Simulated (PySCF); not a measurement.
H4O2S2Si. Atoms are numbered in the order given.

```xyz
9

O      1.5017    -0.8706     0.7635
Si     0.1780    -0.3266    -0.0633
O     -0.1518    -1.4857    -1.2023
S     -1.6172    -0.0924     1.0924
S      0.6951     1.6105    -0.8088
H      1.5138    -1.8174     0.9559
H     -0.8716    -1.3118    -1.8206
H     -1.1648     0.9935     1.7606
H      1.9862     1.2702    -1.0366
```

Geometry optimised at B3LYP-D3(BJ)/def2-SVP. The values are those of a single conformer.

Computed with CAM-B3LYP/def2-TZVP in PySCF.

ESP charges are fitted to the potential on shells at 1.4 to 2.0 van der Waals radii. Atomic charges (e):

```json
[
 {"atom": "O1", "meta-Löwdin": "(withheld)", "IAO": "-0.80", "ESP fit": "-0.68", "Löwdin": "-0.11", "Mulliken": "-0.51"},
 {"atom": "Si2", "meta-Löwdin": "(withheld)", "IAO": "1.31", "ESP fit": "0.55", "Löwdin": "-0.54", "Mulliken": "0.65"},
 {"atom": "O3", "meta-Löwdin": "(withheld)", "IAO": "-0.81", "ESP fit": "-0.59", "Löwdin": "-0.12", "Mulliken": "-0.51"},
 {"atom": "S4", "meta-Löwdin": "(withheld)", "IAO": "-0.34", "ESP fit": "-0.29", "Löwdin": "0.14", "Mulliken": "-0.31"},
 {"atom": "S5", "meta-Löwdin": "(withheld)", "IAO": "-0.33", "ESP fit": "-0.35", "Löwdin": "0.15", "Mulliken": "-0.30"},
 {"atom": "H6", "meta-Löwdin": "0.36", "IAO": "0.38", "ESP fit": "0.48", "Löwdin": "0.19", "Mulliken": "0.33"},
 {"atom": "H7", "meta-Löwdin": "0.36", "IAO": "0.38", "ESP fit": "0.42", "Löwdin": "0.18", "Mulliken": "0.33"},
 {"atom": "H8", "meta-Löwdin": "0.11", "IAO": "0.11", "ESP fit": "0.21", "Löwdin": "0.06", "Mulliken": "0.16"},
 {"atom": "H9", "meta-Löwdin": "0.11", "IAO": "0.11", "ESP fit": "0.25", "Löwdin": "0.06", "Mulliken": "0.16"}
]
```

Q: Fill in the missing entries. (An estimate is asked for; the answer gives what the named calculation found.)

A: 
- O1, meta-Löwdin: -0.75
- Si2, meta-Löwdin: 1.20
- O3, meta-Löwdin: -0.76
- S4, meta-Löwdin: -0.33
- S5, meta-Löwdin: -0.31

Q: Give the Mayer and Wiberg (Löwdin basis) orders of the bonds. (Estimate from the structure and the level; the computed values follow.)

A: 
```json
[
 {"bond": "O1–Si2", "Mayer": "1.22", "Wiberg": "1.67"},
 {"bond": "Si2–O3", "Mayer": "1.18", "Wiberg": "1.67"},
 {"bond": "Si2–S4", "Mayer": "1.15", "Wiberg": "1.59"},
 {"bond": "Si2–S5", "Mayer": "1.17", "Wiberg": "1.60"},
 {"bond": "O1–H6", "Mayer": "0.87", "Wiberg": "1.01"},
 {"bond": "O3–H7", "Mayer": "0.87", "Wiberg": "1.01"},
 {"bond": "S4–H8", "Mayer": "0.94", "Wiberg": "1.01"},
 {"bond": "S5–H9", "Mayer": "0.94", "Wiberg": "1.00"}
]
```
